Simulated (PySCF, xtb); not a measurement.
CH5FGaNO, SMILES C[O][Ga]([NH2])[F].

xtb with GFN2-xTB at its own geometry gives an orbital gap of 3.52 eV and a dipole moment of 4.55 D.

Coordinates come from a B3LYP-D3(BJ)/def2-SVP optimisation. The structure was generated by enumeration; whether it is a known compound was not checked. The values are those of a single conformer.

**Question.** What does HF/def2-TZVP in PySCF give? (Estimate from the structure and the level; the computed values follow.)

**Answer.** gap 13.75 eV (levels -11.43 and 2.33 eV), dipole 3.82 D.
